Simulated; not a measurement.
Reaction (formal hydrolysis of the Si–C bond): `[SiH3]C[SiH2]C=S` + H₂O → `O[SiH2]C=S` + `C[SiH3]`

Gas-phase electronic energies from the program, PBE0-D4/def2-TZVP geometries. CBS: MP2 limit from def2 TZ/QZ plus the TZ coupled-cluster correction, frozen cores. This one scheme is used for every species. DFT in def2-TZVPP. One conformer a species, not always the lowest.

```csv
level,ΔE (kJ/mol)
r2SCAN0-D4,-93.7
r2SCAN,-97.9
CCSD/def2-SVP,-88.8
SCS-MP2/def2-QZVPP,-92.6
```

What does CCSD(T)/CBS give? (Best estimate.)

The calculation gave: -87.0 kJ/mol. The listed levels differ from it by -6.7, -10.9, -1.8, -5.6 kJ/mol.

What do rigid-rotor, harmonic-oscillator terms from PBE0-D4/def2-TZVP frequencies (298.15 K, 1 bar) make of the CCSD(T)/CBS value? (An estimate is asked.)

The program gave: ΔZPE = +4.6 kJ/mol, ΔH = -86.4 kJ/mol, ΔS = -2 J/(mol·K), ΔG = -85.7 kJ/mol. Modes under 50 cm⁻¹ make the entropy rough.

Largest T1 diagnostic among the species: 0.015.

The D4 term adds +13.1 kJ/mol with B3LYP and +7.7 kJ/mol with PBE0; it sums over pairs of atoms, weighted by their polarisabilities, and B3LYP, whose exchange is more repulsive, gets the larger term. In def2-TZVPP, CCSD(T) changes the Hartree–Fock value by +24.7 kJ/mol (the triples alone add +3.0 kJ/mol) and MP2 changes it by +25.8 kJ/mol. Leaving LDA and LC-ωPBE aside and taking each functional with its dispersion term where it has one, the values, not all of them listed here, spread over 20.1 kJ/mol, from B2PLYP to revPBE-D4.

B3LYP here is the variant with VWN-RPA as its local correlation; programs differ in this.

CCSD(T)/CBS has its own doubt, a few kJ/mol and more with outer-core shells, so smaller differences from it don't rank the levels.

Wall-clock times of runs on species here (3 to 13 atoms): CCSD(T)/def2-QZVPP single point, 1.4 s on 2 threads; PBE0-D4/def2-TZVPP single point (4 runs), 0.2 to 5.5 s each on 2 to 4 threads; PBE0-D4/def2-TZVP relaxation (4 runs), 0.8 to 59 s each on 2 to 4 threads; PBE0-D4/def2-TZVP vibrational analysis (4 runs), 0.8 s to 4.1 min each on 2 to 4 threads. They ran on Arm Neoverse V1 or Arm Neoverse V2 (where recorded). Some hosts were shared, so the times are rough. The program was a development build.
